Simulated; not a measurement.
# Nudged elastic band run: B9H2N9

The input (input.yaml):

```yaml
crystal:
  lattice:
    - [7.53, 0.0, 0.0]
    - [-3.765, 6.521171, 0.0]
    - [0.0, 0.0, 13.0]
  atoms:
    - { symbol: B, position: [0.00788995, 0.00730338, 0.06560556] }
    - { symbol: "N", position: [0.23012044, 0.11843892, 0.06547976] }
    - { symbol: B, position: [0.00784001, 0.34064416, 0.06582384] }
    - { symbol: "N", position: [0.23009241, 0.45176039, 0.06574529] }
    - { symbol: B, position: [0.0079054, 0.67405263, 0.0655501] }
    - { symbol: "N", position: [0.23011722, 0.7851025, 0.06536957] }
    - { symbol: B, position: [0.34121462, 0.00732277, 0.06554913] }
    - { symbol: "N", position: [0.56344191, 0.11843947, 0.06580946] }
    - { symbol: B, position: [0.34121873, 0.34068464, 0.06565501] }
    - { symbol: "N", position: [0.56343993, 0.45177027, 0.06574963] }
    - { symbol: B, position: [0.34122361, 0.67398652, 0.06562065] }
    - { symbol: "N", position: [0.56343746, 0.7851103, 0.0657473] }
    - { symbol: B, position: [0.67454284, 0.00732534, 0.06582853] }
    - { symbol: "N", position: [0.8967919, 0.11843239, 0.06587589] }
    - { symbol: B, position: [0.67455442, 0.34067429, 0.06583074] }
    - { symbol: "N", position: [0.89679291, 0.4517949, 0.06584835] }
    - { symbol: B, position: [0.67456843, 0.67401179, 0.06568971] }
    - { symbol: "N", position: [0.89678745, 0.78511062, 0.06548229] }
    - { symbol: H, position: [0.14932529, 0.86223798, 0.30135111] }
    - { symbol: H, position: [0.15834206, 0.96606256, 0.2979269] }
basis:
  ecutwfc: 420.0
kpoints:
  mp_grid: { grid: [2, 2, 1] }
hamiltonian:
  xc: pbe
  dispersion: d3bj
  pseudopotentials: { kind: paw, paw: { folder: soft_1 } }
scf:
  occupations: { method: gaussian, width: 0.05 }
  lower_state_search: "off"
neb:
  images: 5
  f_tol: 0.05
  initial_path: idpp
  max_iterations: 37
  spring: { min: 2.0, max: 10.0 }
  final_atoms:
    - { symbol: B, position: [-0.00365653, -0.00329416, 0.06588886] }
    - { symbol: "N", position: [0.21538381, 0.10697339, 0.07320793] }
    - { symbol: B, position: [-0.00567593, 0.32754045, 0.05688413] }
    - { symbol: "N", position: [0.21698069, 0.43936742, 0.05964376] }
    - { symbol: B, position: [-0.00207603, 0.66221119, 0.06966677] }
    - { symbol: "N", position: [0.21525568, 0.76940005, 0.0770801] }
    - { symbol: B, position: [0.32806925, -0.00497437, 0.11167775] }
    - { symbol: "N", position: [0.55269843, 0.1069752, 0.07320126] }
    - { symbol: B, position: [0.31675689, 0.32111003, 0.07167705] }
    - { symbol: "N", position: [0.54949044, 0.43786706, 0.09862271] }
    - { symbol: B, position: [0.32539667, 0.66220873, 0.06967434] }
    - { symbol: "N", position: [0.55045127, 0.77272047, 0.07280529] }
    - { symbol: B, position: [0.66147029, -0.00329448, 0.06588994] }
    - { symbol: "N", position: [0.88345262, 0.10579709, 0.05755138] }
    - { symbol: B, position: [0.66546173, 0.32111053, 0.07167392] }
    - { symbol: "N", position: [0.88349468, 0.43936944, 0.05963704] }
    - { symbol: B, position: [0.66592751, 0.67073965, 0.07843811] }
    - { symbol: "N", position: [0.88337801, 0.77271998, 0.0727931] }
    - { symbol: H, position: [0.33217575, 1.00323685, 0.20733084] }
    - { symbol: H, position: [0.54334276, 1.42554925, 0.17819424] }
  order_check: true
```

Launched with:

```bash
$ dft run input.yaml --threads 1 --pin off --max-ram 3072MiB --backend cpu --events-out ev --progress --plain --runs-dir out
```

Output, in part (warnings, iteration lines):

```
NEB end point (image 0): max|allowed force component| = 1.073e-2 eV/Å (the criterion of neb.relax_end_points is 1.000e-2)
NEB end point (image 6): max|allowed force component| = 9.368e-3 eV/Å (the criterion of neb.relax_end_points is 1.000e-2)
NEB iter   1: max|band force component| = 5.330e0 eV/Å  barrier→ = 5.5996 eV  barrier← = 3.3468 eV  Δτ_max = 0.2000 Å  (73 SCF iters)
NEB iter   2: max|band force component| = 5.687e0 eV/Å  barrier→ = 4.4319 eV  barrier← = 2.1790 eV  Δτ_max = 0.2000 Å  (40 SCF iters)
NEB iter   3: max|band force component| = 9.962e0 eV/Å  barrier→ = 3.6872 eV  barrier← = 1.4344 eV  Δτ_max = 0.1019 Å  (38 SCF iters)
NEB iter   4: max|band force component| = 5.582e0 eV/Å  barrier→ = 3.3004 eV  barrier← = 1.0476 eV  Δτ_max = 0.2000 Å  (35 SCF iters)
NEB iter   5: max|band force component| = 5.452e0 eV/Å  barrier→ = 2.8302 eV  barrier← = 0.5773 eV  Δτ_max = 0.2000 Å  (38 SCF iters)
NEB iter   6: max|band force component| = 4.490e0 eV/Å  barrier→ = 2.7845 eV  barrier← = 0.5317 eV  Δτ_max = 0.2000 Å  (36 SCF iters)
NEB iter   7: max|band force component| = 3.403e0 eV/Å  barrier→ = 2.7242 eV  barrier← = 0.4714 eV  Δτ_max = 0.2000 Å  (38 SCF iters)
NEB iter   8: max|band force component| = 1.682e0 eV/Å  barrier→ = 2.9519 eV  barrier← = 0.6991 eV  Δτ_max = 0.2000 Å  (37 SCF iters)
NEB iter   9: max|band force component| = 8.924e-1 eV/Å  barrier→ = 3.0686 eV  barrier← = 0.8157 eV  Δτ_max = 0.2000 Å  (37 SCF iters)
NEB iter  10: max|band force component| = 1.451e0 eV/Å  barrier→ = 3.0901 eV  barrier← = 0.8372 eV  Δτ_max = 0.1000 Å  (37 SCF iters)
NEB iter  11: max|band force component| = 7.693e-1 eV/Å  barrier→ = 2.9232 eV  barrier← = 0.6703 eV  CI = image 4  Δτ_max = 0.2000 Å  (35 SCF iters)
NEB iter  12: max|band force component| = 7.857e-1 eV/Å  barrier→ = 2.9912 eV  barrier← = 0.7384 eV  CI = image 4  Δτ_max = 0.0997 Å  (37 SCF iters)
NEB iter  13: max|band force component| = 2.731e-1 eV/Å  barrier→ = 2.9594 eV  barrier← = 0.7066 eV  CI = image 4  Δτ_max = 0.1000 Å  (36 SCF iters)
NEB iter  14: max|band force component| = 1.466e-1 eV/Å  barrier→ = 2.9546 eV  barrier← = 0.7018 eV  CI = image 4  Δτ_max = 0.1000 Å  (32 SCF iters)
NEB iter  15: max|band force component| = 5.371e-2 eV/Å  barrier→ = 2.9546 eV  barrier← = 0.7018 eV  CI = image 4  Δτ_max = 0.1010 Å  (31 SCF iters)
NEB iter  16: max|band force component| = 4.531e-2 eV/Å  barrier→ = 2.9543 eV  barrier← = 0.7015 eV  CI = image 4  Δτ_max = 0.0000 Å  (353 SCF iters)
```

The forces met the threshold. Neighbouring images differ by up to 2.1 eV, so the band resolves the path poorly. By the program's own check the climbing image is a first-order saddle point (lowest curvatures found: -10.31 and 1.54 eV/Å²). Limits of this set-up: slab without dipole correction.

Final band (atoms are numbered from 1 in the order of the input):

```tsv
image	path coordinate (Å)	energy (eV)	H19–H20 (Å)	B7–H19 (Å)	N10–H20 (Å)
0	0.00	0.00	0.75	3.33	4.54
1	1.62	0.00	0.75	3.15	3.82
2	3.23	0.02	0.75	2.95	2.83
3	4.85	2.17	0.97	1.73	1.56
4	5.17	2.95	1.32	1.50	1.25
5	5.60	2.55	1.88	1.29	1.07
6	6.39	2.25	2.78	1.24	1.04
```

Run time: 14 min on 1 thread of Arm Neoverse V2, with other jobs on the host, peak memory 1.1 GiB.
